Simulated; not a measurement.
Z-matrix (Å, degrees):
```
Si
H 1 1.5121
Si 1 2.3543 2 108.67
H 3 1.5119 1 108.94 2 61.91
Si 1 2.3553 2 109.69 3 121.16
H 5 1.5092 1 109.58 2 58.77
H 5 1.5092 6 108.20 1 120.09
Ge 3 2.4006 4 110.01 1 119.97
H 8 1.5567 3 110.24 4 59.60
H 8 1.5569 9 108.00 3 120.56
Ge 3 2.4011 4 109.00 1 -119.69
H 11 1.5606 3 109.17 4 -62.04
Ge 5 2.4014 6 109.56 7 119.23
H 13 1.5601 5 109.60 6 -59.13
Ge 1 2.4045 2 108.29 3 -119.59
H 15 1.5604 1 108.36 2 -62.09
Si 15 2.3998 16 110.22 1 -120.66
H 17 1.5084 15 109.99 16 58.96
H 17 1.5085 18 108.31 15 119.85
Ge 17 2.3990 18 109.75 19 120.34
H 20 1.5599 17 109.77 18 -58.65
Si 20 2.3998 21 109.57 17 120.90
H 22 1.5087 20 109.60 21 59.77
H 22 1.5088 23 108.25 20 119.93
Ge 22 2.4003 23 109.67 24 120.05
H 25 1.5604 22 110.35 23 -60.03
Si 25 2.4008 26 109.31 22 121.05
H 27 1.5116 25 109.05 26 -62.73
Ge 27 2.3988 28 110.25 15 120.11
H 29 1.5569 27 110.19 28 -57.64
H 29 1.5569 30 107.98 27 -120.76
Ge 13 2.4477 14 109.78 5 119.78
H 32 1.5567 13 110.28 14 60.25
H 32 1.5569 33 108.13 11 -120.30
```
Charge 0, multiplicity 1.

Problem. What is the computed total energy, vertical ionisation energy (Delta-SCF), HOMO, LUMO, HOMO–LUMO gap and dipole moment (PBE-D3(BJ)/def2-SVP run with an electronic-structure code)?

Solution. 
| Item | Result |
|---|---|
| total energy | -18359.2426 Ha |
| vertical ionisation energy (Delta-SCF) | 7.81 eV |
| HOMO | -6.19 eV |
| LUMO | -1.68 eV |
| HOMO–LUMO gap | 4.51 eV |
| dipole moment | 0.09 D |
